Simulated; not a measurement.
Reactions of C$_{2}$H$_{6}$BrFSi (`FC[SiH2]CBr`).

Computed with an electronic-structure code on PBE0-D4/def2-TZVP structures; ΔE is electronic, products minus reactants. CCSD(T)/CBS adds triple-zeta CCSD(T) − MP2 to the extrapolated MP2 energy (def2 sets, frozen cores). This one scheme is used for every species, atoms too. Functionals use def2-TZVPP. No spin–orbit coupling; open shells (•) take unrestricted orbitals. Spin–orbit coupling would lower the free atoms: a little for C, F, Si; clearly for Br. For Br outer-core shells are correlated without core-valence functions, so the limit isn't a true one: a few kJ/mol of doubt a bond, and 10 to 20 or more in all where bonds break to atoms. Scalar relativity is left out up to krypton. One conformer a species, not always the lowest.

| reaction | CCSD(T)/CBS(def2) (kJ/mol) |
| --- | --- |
| `FC[SiH2]CBr` + `BC` → `BCCBr` + `FC[SiH3]` | ? |
| `FC[SiH2]CBr` → `FC[SiH2]Br` + `[CH2]` (triplet) | 322 |
| `FC[SiH2]CBr` → `FCC([SiH3])Br` | 9 |
| `FC[SiH2]CBr` + H–F → `FCBr` + `FC[SiH3]` | 96 |
| `FC[SiH2]CBr` + H₂S → `FC[SiH2]S` + `CBr` | -60 |
| `FC[SiH2]CBr` + `C=N` → `N=C[SiH2]CBr` + `CF` | -8 |
| `FC[SiH2]CBr` + BH₃ → `B[SiH2]CBr` + `CF` | ? |
| `FC[SiH2]CBr` → `CC[SiH](F)Br` | ? |
| `FC[SiH2]CBr` + BH₃ → `B[SiH2]CF` + `CBr` | 18 |
| `FC[SiH2]CBr` → Br• + 2 C• + F• + 6 H• + Si• | 3764 |

Q: Fill in the missing values. (An estimate is asked.)

A: The calculation gave: `FC[SiH2]CBr` + `BC` → `BCCBr` + `FC[SiH3]`: +37.4 kJ/mol; `FC[SiH2]CBr` + BH₃ → `B[SiH2]CBr` + `CF`: +1.0 kJ/mol; `FC[SiH2]CBr` → `CC[SiH](F)Br`: -369.0 kJ/mol.

Largest T1 diagnostic: 0.012, for `C=N`.

Wall times of runs on species here (2 to 11 atoms): PBE0-D4/def2-TZVPP single point (19 runs), 0.15 to 9 s each; PBE0-D4/def2-TZVP vibrational analysis (13 runs), 1.2 s to 1.9 min each. They ran on 2 to 4 threads of various AMD EPYC and Arm Neoverse processors (where recorded). Some hosts were shared with other jobs. The program was a development build.
